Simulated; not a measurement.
Reactions of `N[SiH]([AlH2])[SiH3]`.

Program: an electronic-structure code. Geometries: PBE0-D4/def2-TZVP. ΔE: electronic, gas phase. CBS: MP2 limit from def2 TZ/QZ plus the TZ coupled-cluster correction, frozen cores. This one scheme is used for every species. DFT in def2-TZVPP. B3LYP here is the variant with VWN-RPA as its local correlation; programs differ in this. For As, Mg outer-core shells are correlated without core-valence functions, which leaves a few kJ/mol of doubt a bond. Scalar relativity is left out up to krypton. One conformer a species, not always the lowest. Close contacts that the SMILES don't draw, and that count in the energies: H···Al 2.01 Å in `[AlH2][S][AlH][SiH3]`.

```tsv
reaction	MP2/CBS(def2) (eV)	B3LYP-D4 (eV)
`N[SiH]([AlH2])[SiH3]` + `B[O][AlH][OH]` → `BO[SiH](N)[SiH3]` + `[OH][AlH][AlH2]`	0.37	0.37
`N[SiH]([AlH2])[SiH3]` + `C[AsH]C` → `C[As](C)[SiH3]` + `N[SiH2][AlH2]`	-0.37	-0.27
`N[SiH]([AlH2])[SiH3]` + `[NH2][Mg][O][SiH3]` → `[AlH2][SiH]([SiH3])O[SiH3]` + `[NH2][Mg][NH2]`	0.43	0.34
`N[SiH]([AlH2])[SiH3]` + silanol → disiloxane + `N[SiH2][AlH2]`	-1.15	-1.08
`N[SiH]([AlH2])[SiH3]` + `F[SiH](F)Cl` → `[AlH2][SiH2][SiH3]` + `N[Si](F)(F)Cl`	-0.53	-0.53
`N[SiH]([AlH2])[SiH3]` + `CC1=CC1` → `[SiH3]C1=CC1` + `C[SiH](N)[AlH2]`	-0.53	-0.40
`N[SiH]([AlH2])[SiH3]` + `[SiH3][AlH][SH]` → `[AlH2][S][AlH][SiH3]` + `N[SiH2][SiH3]`	-1.53	-1.31
`N[SiH]([AlH2])[SiH3]` + `N[Si]1(Cl)CO1` → `[AlH2][NH][Si]1(Cl)CO1` + `N[SiH2][SiH3]`	-1.25	-1.15
`N[SiH]([AlH2])[SiH3]` + `NBN` → `N[Si](N)([AlH2])[SiH3]` + `BN`	0.37	0.40
`N[SiH]([AlH2])[SiH3]` + `NCF` → `FC[NH][AlH2]` + `N[SiH2][SiH3]`	-1.11	-1.01
```

Task: Give the CCSD(T)/CBS values in the same order. (An estimate is asked.)

Result: the program gave: 0.33, -0.30, 0.42, -1.08, -0.54, -0.46, -1.41, -1.17, 0.38, -1.02 eV.

Largest T1 diagnostic: 0.014, for `B[O][AlH][OH]`.

Wall times of runs on species here (5 to 14 atoms): PBE0-D4/def2-TZVPP single point (28 runs), 0.65 to 8.5 s each on 2 to 4 threads; B3LYP-D4/def2-TZVPP single point (28 runs), 0.8 to 13 s each on 2 to 4 threads; CCSD(T)/def2-TZVPP single point (28 runs), 2.1 s to 19 min each on 2 to 4 threads, plus one NVIDIA H100 GPU for 2 of the runs; PBE0-D4/def2-TZVP vibrational analysis (20 runs), 9 s to 4.4 min each on 2 to 4 threads. They ran on various AMD EPYC, Arm Neoverse and Intel Xeon processors (where recorded). Some hosts and some GPUs were shared, so the times are rough. The program was a development build.
